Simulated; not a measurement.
Trial structure: C2H8Ge2 (intended: SMILES [CH2]1[GeH2][CH2][GeH2]1), H7 moved onto C3.

```xyz
12

C      0.4940    -0.0757     1.3430
Ge     1.7316    -0.0393    -0.1562
C      0.0987     0.1840    -1.1879
Ge    -1.1390     0.1476     0.3113
H      0.6614     0.7799     2.0289
H      0.5150    -1.0550     1.8635
H     -0.9427     0.5854    -1.0939
H      2.4019    -1.4147    -0.4020
H      0.0776     1.1633    -1.7084
H     -0.0687    -0.6716    -1.8738
H     -1.8093     1.5230     0.5572
H     -2.0206    -1.1269     0.3183
```
Charge 0, spin multiplicity 1.

Question: What does the optimisation end at, by PBE/def2-TZVP, restricted?

Answer: After 34 energy evaluations the energy has fallen by 98.3 kcal/mol and it rearranges, SMILES [CH3][GeH2][CH2][GeH]. Against the start: No longer counted as bonds: Ge2–C3 (1.94 → 3.62 Å), Ge4–H7 (1.48 → 2.57 Å). The end point (C1): very flat minimum (lowest mode 15 cm⁻¹; its symmetry is not resolved).

Final geometry:
```xyz
12

C      0.7552     0.0438     1.3923
Ge     2.3040    -0.5911     0.3138
C     -0.5382     0.5887    -1.5845
Ge    -0.8929     0.0095     0.2705
H      0.9027     1.0689     1.7585
H      0.5261    -0.6277     2.2339
H     -1.4773     0.6288    -2.1520
H      1.7658    -2.1169     0.2880
H     -0.0810     1.5870    -1.5958
H      0.1376    -0.1133    -2.0935
H     -1.9499     0.9588     0.9030
H     -1.4523    -1.4367     0.2658
```

Another start of this set ends 12.6 kcal/mol lower at this level (the intended four-membered ring, D2h; bonds 4 C–Ge, 4 C–H, 4 Ge–H, plus a cross-ring Ge···Ge contact that falls within the distance limit but is not a true bond). Bonds are judged by distance (1.2 times the sum of covalent radii, 1.32 for bridging hydrogen, 1.5 where pieces are held stiffly; atoms across a flat four-ring of two O, N, S or halogen bridges, and doubly bridged s-block atoms, are not joined).
